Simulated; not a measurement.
Values are calculated unless marked as measured or tabulated.
Q: These are the eigenvalues of the occupied orbitals of an atom or ion with whole-number occupations (eV). Code: a radial shooting solver on a logarithmic mesh with Libxc functionals. Model: Dirac Kohn-Sham, PBE, spin-unpolarised, spherical densities, finite nucleus; Fermi nuclear charge, rms radius of each element as measured or else 0.836 A^(1/3) + 0.57 fm.

| orbital | eigenvalue |
|---|---|
| 1s1/2 | -138600.6 |
| 2s1/2 | -26646.31 |
| 2p1/2 | -25799.37 |
| 2p3/2 | -20250.47 |
| 3s1/2 | -6890.140 |
| 3p1/2 | -6494.260 |
| 3p3/2 | -5191.349 |
| 3d3/2 | -4566.024 |
| 3d5/2 | -4313.718 |
| 4s1/2 | -1837.399 |
| 4p1/2 | -1653.098 |
| 4p3/2 | -1301.037 |
| 4d3/2 | -1009.179 |
| 4d5/2 | -946.3159 |
| 4f5/2 | -561.7872 |
| 4f7/2 | -544.4401 |
| 5s1/2 | -430.4048 |
| 5p1/2 | -354.6115 |
| 5p3/2 | -264.2691 |
| 5d3/2 | -153.0378 |
| 5d5/2 | -139.6093 |
| 6s1/2 | -70.5469 |
| 6p1/2 | -47.7582 |
| 6p3/2 | -33.2274 |
| 5f5/2 | -18.7551 |
| 5f7/2 | -16.8686 |
| 7s1/2 | -11.5229 |
| 7p1/2 | -7.5008 |

Which element is it, and in what charge state? The configuration may be excited. Open shells, if any, fill j = l - 1/2 first.

A: Z = 99, einsteinium, charge +1: Es+ in [Rn] 5f10 7s1 7p1. The list shows which subshells hold electrons but not how many an open one holds; the 1s level, -5093.5 hartree, gives Z - s = 100.9 by -(Z - s)^2/2, which with screening and relativity narrows Z to a few neighbours, and the depths of the outer levels then fix element, charge and occupations together.

The run behind this needed 0.21 s (wall time) on one thread (processor not recorded).
